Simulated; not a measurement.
Computed with an electronic-structure code on PBE0-D4/def2-TZVP structures; ΔE is electronic, products minus reactants. CBS: MP2 limit from def2 TZ/QZ plus the TZ coupled-cluster correction, frozen cores. This one scheme is used for every species. Functionals use def2-TZVPP. For Ga outer-core shells are correlated without core-valence functions, which leaves a few kJ/mol of doubt a bond. Scalar relativity is left out up to krypton. Each species was taken in one conformer, which may not be the lowest.

Reaction (formal exchange of groups at a Ga–H bond): `N#[C][GaH2]` + `CCO` → `N#[C][GaH][OH]` + `CC`

```json
{"level": "r2SCAN-D4", "ΔE (eV)": "-1.55"}
{"level": "B97M-V", "ΔE (eV)": "-1.49"}
{"level": "revPBE", "ΔE (eV)": "-1.50"}
{"level": "PBE0", "ΔE (eV)": "-1.47"}
{"level": "CAM-B3LYP", "ΔE (eV)": "-1.50"}
{"level": "CCSD/def2-SVP", "ΔE (eV)": "-1.51"}
{"level": "SCS-MP2/def2-TZVPP", "ΔE (eV)": "-1.62"}
{"level": "HF/def2-QZVPP", "ΔE (eV)": "-1.46"}
```

**Question.** What does CCSD(T)/CBS give? (Estimate.)

**Answer.** Computed: -1.57 eV. The listed levels differ from it by 0.02, 0.08, 0.07, 0.10, 0.07, 0.06, -0.05, 0.11 eV.

Largest T1 diagnostic among the species: 0.015.

Leaving LDA and LC-ωPBE aside and taking each functional with its dispersion term where it has one, the values, not all of them listed here, spread over 0.11 eV, from B2PLYP to PBE0-D4. LDA lies +0.06 eV from PBE without D4. In def2-TZVPP, CCSD(T) changes the Hartree–Fock value by −0.11 eV (the triples alone add −0.02 eV) and MP2 changes it by −0.21 eV.

CCSD(T)/CBS has its own doubt, a few kJ/mol and more with outer-core shells, so smaller differences from it don't rank the levels.

Wall-clock times of runs on species here (5 to 9 atoms): CCSD(T)/def2-SVP single point (4 runs), 0.5 to 7.5 s each; LC-wPBE/def2-TZVPP single point (2 runs), 0.75 to 4.5 s each; CCSD(T)/def2-TZVPP single point (4 runs), 6 to 74 s each; CCSD(T)/def2-QZVPP single point (2 runs), 86 s to 4.8 min each. They ran on 2 to 4 threads of AMD EPYC 7R43 or Arm Neoverse V2 (where recorded). Some hosts were shared, so the times are rough. The program was a development build.
